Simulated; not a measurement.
All-electron atom: Tm III in [Xe] 4f13 (the NIST ground configuration). Calculated with a radial shooting solver on a logarithmic mesh with Libxc functionals: scalar-relativistic Kohn-Sham, r2SCAN, spin-polarised, spherical densities, finite nucleus; open shells are filled with parallel spins first (spin-orbit coupling, left out, can overturn this in heavy ions); meta-GGA in the generalised Kohn-Sham scheme; Fermi nuclear charge, rms radius 5.2256 fm.

Normalised radial functions P(r) = r R(r), r in bohr:

```
   r/bohr * 5s up, o 6s down (the largest magnitude, 0.998, reaches the edge; | marks zero, & curves that meet)
0.0008468                             o*
 0.001148                             |o*
 0.001555                             |o*
 0.002108                             |o*
 0.002857                             |o *
 0.003872                             |o *
 0.005247                             |o  *
 0.007111                             | o *
 0.009715                             | o *
  0.01317                             |o  *
  0.01784                             |o*
  0.02418                             &
  0.03278                          * o|
  0.04442                       *   o |
   0.0602                      *    o |
  0.08159                         *  o|
   0.1106                             |o  *
   0.1499                             |  o      *
   0.2031                             |  o   *
   0.2752                        *  o |
    0.373              *         o    |
   0.5056                    *     o  |
   0.6852                             |   o     *
   0.9286                             |        o                *
    1.269                             |    o                     *
    1.719                        o    |                *
     2.33              o              |     *
    3.158            o                |*
     4.28                 o           *
      5.8                        o    *
    7.861                            o*
    10.65                             &
```

5s up: eigenvalue -69.669 eV, 4 radial nodes at r = 0.0241, 0.0957, 0.249, 0.590 bohr, <r> = 1.23 bohr, 90 % of the charge inside 1.78 bohr. 6s down (empty): eigenvalue -13.961 eV, 5 radial nodes at r = 0.0241, 0.0956, 0.248, 0.576, 1.47 bohr, <r> = 3.33 bohr, 90 % of the charge inside 4.81 bohr.

Timing: the calculation behind this took 0.25 s of wall time on one thread (processor not recorded).
